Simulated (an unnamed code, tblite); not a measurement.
Cost and result up the ladder for cis-RuBr2(CO)4 (RuC4Br2O4) (11 atoms). Total charge 0; singlet. Geometry: PBE-D4/def2-SVP.

| atom | x (Å) | y (Å) | z (Å) |
| --- | --- | --- | --- |
| Ru1 | -0.022 | -0.047 | 0.117 |
| Br2 | 0.624 | 0.697 | 2.494 |
| C3 | -0.542 | -0.669 | -1.605 |
| O4 | -0.862 | -1.053 | -2.645 |
| Br5 | -1.268 | -2.112 | 1.015 |
| C6 | 0.921 | 1.502 | -0.461 |
| O7 | 1.494 | 2.443 | -0.802 |
| C8 | 1.571 | -1.189 | 0.248 |
| O9 | 2.479 | -1.875 | 0.388 |
| C10 | -1.706 | 0.894 | 0.486 |
| O11 | -2.690 | 1.411 | 0.765 |

unnamed code; hardware A = 2 threads of AMD EPYC 7R13 on a shared host; B = 2 threads of AMD EPYC 7R13 on a shared host and a share (18 GiB) of an NVIDIA H100 80GB HBM3; xTB runs through tblite. Times are rough, summed over both states, and most runs start from the orbitals of an earlier one. RPA@PBE/def2-TZVP serves as the yardstick here, not as an exact answer. Differences are given only for rows in sets of like size (and for xTB, whose basis is part of the method), since another set adds its own error. The other state is a triplet at its own geometry.

In the def2 sets Ru takes a core potential, while STO-3G treats all electrons; there is no spin–orbit coupling. The xTB rows come from tblite. HSE06 is defined as in plane-wave codes, on full-range PBE exchange. Correlated methods freeze 26 core orbitals; core or outer-core shells of Ru, Br are correlated, in sets that lack core-valence functions. The rows differ in basis, and correlated rows in double-zeta sets carry the largest basis error. In CCSD on the charge 0 triplet the largest single amplitude is 0.26, so its Hartree–Fock determinant may place the open shell otherwise than the density functionals do. The name describes the singlet; other states may take another shape.

Second-order perturbation terms are unreliable where d shells bring near-degenerate states, and here MP2/def2-TZVP lies more than 0.4 eV from the median of the functionals without such a term.

Correlated methods converge slowly with the basis, most of all in double-zeta sets (MP2 moves by 0.14 eV from def2-SVP to def2-TZVP here).

xTB has no spin-polarisation term.

| level | functions | wall time | triplet − singlet (eV) | difference from RPA@PBE/def2-TZVP (eV) | remarks |
| --- | --- | --- | --- | --- | --- |
| GFN1-xTB | 59 | – | 2.13 | -0.43 | – |
| GFN2-xTB | 59 | – | 2.27 | -0.28 | – |
| r2SCAN-D4/def2-TZVP [B] | 384 | 9.9 s | 2.56 | 0.00 | – |
| LDA (SPW92)/def2-TZVP (with forces) [B] | 384 | 10 s | 2.77 | 0.22 | – |
| PBE-D4/def2-TZVP [B] | 384 | 12 s | 2.44 | -0.11 | – |
| HSE06-D4/def2-TZVP [B] | 384 | 12 s | 2.72 | 0.16 | – |
| MP2/def2-TZVP [B] | 384 | 13 s | 3.90 | 1.34 | test for broken spin undecided (singlet) |
| r2SCAN0-D4/def2-TZVP [B] | 384 | 19 s | 2.75 | 0.20 | – |
| RPA@PBE/def2-TZVP [B] | 384 | 19 s | 2.55 | 0.00 | – |
| PBE0-D4/def2-TZVP (with forces) [B] | 384 | 21 s | 2.73 | 0.17 | – |
| HF/STO-3G [A] | 103 | 21 s | 1.98 | – | – |
| CCSD(T)/def2-SVP [B] | 207 | 50 s | 3.01 | – | – |
